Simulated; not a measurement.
Molecule: C$_{3}$H$_{11}$NOSi (charge 0, singlet). 
Geometry from a B3LYP-D3(BJ)/def2-TZVP optimisation:
```
C
H 1 1.0979
H 1 1.0979 2 107.30
O 1 1.4215 2 110.03 3 119.69
C 1 1.5175 2 109.88 3 -119.43
H 5 1.0930 1 108.45 2 -63.32
H 5 1.0930 6 106.70 1 116.64
C 5 1.5258 6 110.41 7 120.01
H 8 1.0907 5 111.11 6 -58.88
H 8 1.0927 9 107.63 5 -122.12
H 8 1.0927 9 107.63 10 -115.76
Si 4 1.6499 1 123.46 2 -59.01
N 12 1.7063 4 112.50 1 180.00
H 13 1.0076 12 120.85 4 73.98
H 13 1.0076 14 111.21 12 150.76
H 12 1.4828 4 108.67 1 60.32
H 12 1.4828 16 110.78 4 119.32
```
Charge 0, spin multiplicity 1.

Atomisation energy built up term by term with the program (kcal/mol; UHF references for open shells; valence terms freeze the core; atomic spin-orbit terms are left out). CBS(X,Y): correlation extrapolated as X^-3; Hartree-Fock from the larger set.

```csv
term,basis,kcal/mol
Hartree-Fock,cc-pV(Q+d)Z,1132.68
CCSD correlation,"CBS(cc-pV(T+d)Z,cc-pV(Q+d)Z)",?
(T),"CBS(cc-pV(T+d)Z,cc-pV(Q+d)Z)",?
core correlation,cc-pwCVTZ,4.40
scalar relativity (X2C),cc-pVTZ-DK against cc-pVTZ,-1.93
sum: De,,?
```

Question: What belongs in the gaps?

Answer: 
- CCSD correlation, kcal/mol: 381.58
- (T), kcal/mol: 20.99
- sum: De, kcal/mol: 1537.7
